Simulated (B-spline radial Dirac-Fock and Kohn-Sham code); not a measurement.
# Magnetic form factor of the 3d shell of Rn⁶¹⁺

System: radon as Rn⁶¹⁺, configuration 1s2 2s2 2p6 3s2 3p6 3d7.

The computed values come from a radial B-spline solver: Dirac-Fock densities. ⟨j_K⟩ is the integral of the 3d radial density with the spherical Bessel function j_K(4πsr), s = sin θ/λ.

```tsv
s (Å⁻¹)	⟨j0⟩	⟨j2⟩	⟨j4⟩
0	1.0000	0.0000	0.0000
0.04	0.9997	0.0001	0.0000
0.05	0.9996	0.0002	0.0000
0.07	0.9991	0.0003	0.0000
0.08	0.9989	0.0004	0.0000
0.11	0.9979	0.0008	0.0000
0.14	0.9966	0.0014	0.0000
0.17	0.9950	0.0020	0.0000
0.22	0.9916	0.0033	0.0000
0.28	0.9865	0.0054	0.0000
0.35	0.9789	0.0084	0.0000
0.45	0.9654	0.0137	0.0001
0.56	0.9469	0.0210	0.0002
0.72	0.9138	0.0338	0.0005
0.91	0.8660	0.0520	0.0012
1.15	0.7947	0.0781	0.0029
1.46	0.6903	0.1142	0.0069
```

Radial moments of the shell: ⟨r²⟩ = 0.02359, ⟨r⁴⟩ = 0.0009367, ⟨r⁶⟩ = 5.624e-05 in powers of bohr.
